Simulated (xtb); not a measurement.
C2H8N (SMILES C[NH2+]C), charge +1, singlet, geometry from GFN2-xTB; xtb with GFN2-xTB.

A correct input:

Input for xtb:
```
$ xtb mol.xyz --gfn 2 --chrg 1 --uhf 0 --json

# file mol.xyz
11

C      1.13626145     0.51800927    -0.17136574
N      0.11223500    -0.53475827    -0.00839106
C     -1.24753940     0.01218899     0.17968525
H      2.12079925     0.07512594    -0.30685866
H      0.90342083     1.13036038    -1.04048709
H      1.15583745     1.15586555     0.71028992
H      0.35547925    -1.11851683     0.80222890
H      0.11904322    -1.14240726    -0.83770577
H     -1.97014570    -0.79293439     0.29559530
H     -1.27499751     0.64006506     1.06826740
H     -1.52741413     0.61455989    -0.68250961
```

It converges to -10.84144 Eh.

Edit:
```diff
 11
-
```

What does the program do after this edit?

The XYZ file lacks its comment line. The program stops before any SCF cycle: `-1- Error: Atom number missmatch in xyz file`.

Edit:
```diff
-$ xtb mol.xyz --gfn 2 --chrg 1 --uhf 0 --json
+$ xtb mol.xyz --gfn 2 --chrg 1 --uhf 0 --charge=0 --json
```

What happens when this is run?

An option is misspelt. The program ignores the option; the run is otherwise unchanged.

Edit:
```diff
-H     -1.52741413     0.61455989    -0.68250961
+H    -1.37348303    0.28325590   -0.20830244
```

What happens when this is run?

Atom 11 was placed far too close to atom 3. The run ends without an error, but with the wrong result: -9.71944 Eh against -10.84144 Eh for the correct input (704.1 kcal/mol). Signs: gap 10.93 eV in place of 11.18 eV; gradient norm 5.713 Eh/bohr in place of 0.000 Eh/bohr.

Edit:
```diff
 # file mol.xyz
-11
+10
-H     -1.52741413     0.61455989    -0.68250961
```

Predict the outcome of the edited job.

The line of atom 11 (H) was lost. The run ends without an error, but with the wrong result: -10.21987 Eh against -10.84144 Eh for the correct input (390.0 kcal/mol). Signs: gap 8.61 eV in place of 11.18 eV; gradient norm 0.056 Eh/bohr in place of 0.000 Eh/bohr.
